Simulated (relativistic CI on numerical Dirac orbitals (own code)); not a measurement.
**At XXV: sensitivity of the levels to the model**

Base calculation: Dirac-Coulomb-Breit CI, KLI orbitals optimised for each configuration, model QED (radiative potential, 1s self-energy scaled to tabulated hydrogen-like ionisation energies), unscaled Slater integrals.

Configurations in the expansion (outside the closed core [Kr]): 4d10 4f14 5s, 4d10 4f14 5p, 4d10 4f13 5s2, 4d10 4f14 5d, 4d10 4f12 5s 5p2, 4d10 4f13 5s 5p, 4d10 4f12 5s2 5p, 4d10 4f13 5p2, 4d10 4f14 5f, 4d10 4f12 5s 5d2, 4d10 4f14 5g, 4d10 4f12 5s2 5d, 4d10 4f13 5p 5d, 4d10 4f13 5s 5d, 4d10 4f12 5s 5p 5d, 4d10 4f14 6s, 4d10 4f12 5s2 5f, 4d10 4f12 5s 5f2, 4d10 4f13 5d2, 4d10 4f13 5p 5f, 4d10 4f14 6p, 4d10 4f13 5s 5f, 4d9 4f14 5s2, 4d10 4f13 5s 6s, 4d10 4f12 5s 5p 5f, 4d9 4f13 5s2 5p, 4d10 4f12 5s2 5g, 4d10 4f14 6d, 4d10 4f13 5s 6p, 4d9 4f13 5s 5p2, 4d10 4f14 6f, 4d9 4f14 5s 5p, 4d10 4f12 5s 5p 5g, 4d10 4f13 5s 5g, 4d10 4f14 7s, 4d10 4f13 5s 6d. Levels of other configurations are missing.

Variants: (1) non-relativistic limit. Shifts of the energy above 4d10 4f14 5s 2S_1/2, in cm⁻¹, for the lowest level and the first level of each name with at least 55 % of one term (blank where a level changes its place among those of its configuration and J or its character, or is not in the variant):

```tsv
Level	Base	Δ(1)
4d10 4f14 5s 2S_1/2	0	0
4d10 4f14 5p 2P°_1/2	442121	-64748
4d10 4f13 5s2 2F°_7/2	553902	+624185
4d10 4f13 5s2 2F°_5/2	606887	+571200
4d10 4f14 5p 2P°_3/2	777429	-400055
4d10 4f13 5s 5p 4G_5/2	998864	+502885
4d10 4f13 5s 5p 4G_11/2	1278409	+223339
4d10 4f13 5s 5p 2D_3/2	1288128	+225843
4d10 4f13 5s 5p 4F_9/2	1298938	
4d10 4f13 5s 5p 4D_1/2	1322260	+170050
4d10 4f13 5s 5p 2G_9/2	1340335	
4d10 4f13 5s 5p 2F_7/2	1377466	
4d10 4f13 5s 5p 2F_5/2	1430202	
4d10 4f14 5d 2D_3/2	1465433	-429308
```

At this charge transitions that keep the count of f electrons are usually good to a few per cent. Levels that differ in their count of f electrons can be misplaced by several ten thousand cm⁻¹, since the correlation energy of f electrons is missing or only estimated; rates across such gaps can be off by orders of magnitude.

Ionisation energy from one configuration of each of the two ions, the ground ones as tabulated or assumed: base 727.772 eV. The NIST ASD value (theoretical) is 750 ± 40 eV.

LS names give the leading component of a level, which can be under half, so a name can repeat, a term be missing and a line seem to break the LS rules.

Run times: of two timed runs behind this, the shorter took 12 s of wall time and the longer 17 s, on one thread (processor not recorded).
